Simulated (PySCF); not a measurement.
Inner-shell spinors of the heavy atoms in SMILES C=CCC=[Te], C4H6Te

Geometry:
```tsv
atom	x (Å)	y (Å)	z (Å)
C1	1.855	0.213	0.286
C2	0.729	-0.467	0.073
C3	-0.469	0.085	-0.628
C4	-1.760	0.067	0.112
Te5	-2.095	-0.532	1.957
H6	1.964	1.254	-0.036
H7	2.708	-0.242	0.796
H8	0.647	-1.503	0.421
H9	-0.283	1.127	-0.956
H10	-0.642	-0.468	-1.576
H11	-2.618	0.440	-0.464
```

Level of theory for the core levels: PBE0/pcJ-1 (dyall-v2z on Te), isolated molecule, finite nuclei, PBE0-D3(BJ)/def2-SVP geometry (PySCF 2.14.0).

Spinor energies are not binding energies: they lack relaxation and carry the functional's self-interaction error, while the splittings of deep shells compare well with spectra.

(1) List the spinor energies −ε of Te5 between 25 eV and 9 keV with their spin–orbit splittings (spin–orbit X2C-1e with SNSO screening).

(2) What binding energies does ΔSCF with one localised hole give?

## Answers

(1) 
```json
{"shell": "2s", "−ε (eV)": "4879.5", "splitting (eV)": ""}
{"shell": "2p1/2", "−ε (eV)": "4568.2", "splitting (eV)": "273.99"}
{"shell": "2p3/2", "−ε (eV)": "4294.2", "splitting (eV)": ""}
{"shell": "3s", "−ε (eV)": "981.0", "splitting (eV)": ""}
{"shell": "3p1/2", "−ε (eV)": "852.8", "splitting (eV)": "51.61"}
{"shell": "3p3/2", "−ε (eV)": "801.2", "splitting (eV)": ""}
{"shell": "3d3/2", "−ε (eV)": "575.9", "splitting (eV)": "10.64"}
{"shell": "3d5/2", "−ε (eV)": "565.2", "splitting (eV)": ""}
{"shell": "4s", "−ε (eV)": "170.61", "splitting (eV)": ""}
{"shell": "4p1/2", "−ε (eV)": "126.02", "splitting (eV)": "9.85"}
{"shell": "4p3/2", "−ε (eV)": "116.17", "splitting (eV)": ""}
{"shell": "4d3/2", "−ε (eV)": "44.60", "splitting (eV)": "1.51"}
{"shell": "4d5/2", "−ε (eV)": "43.09", "splitting (eV)": ""}
```

(2) 
```csv
atom,line,binding energy (eV),−ε less binding energy (eV),partner line (eV)
Te5,3d5/2,576.76,-11.54,3d3/2 587.40
```

−ε falls short of the binding energy where the functional's self-interaction lifts the orbital by more than relaxation lowers the ion. The partner line adds the orbital splitting. Absolute values are off by a few eV, shifts between compounds are better.

Run time: the PySCF run behind this (11 atoms in its input) took 2.4 min (wall time) on one thread of Arm Neoverse V2, with a peak memory of 1.4 GiB. The host was shared with other jobs.
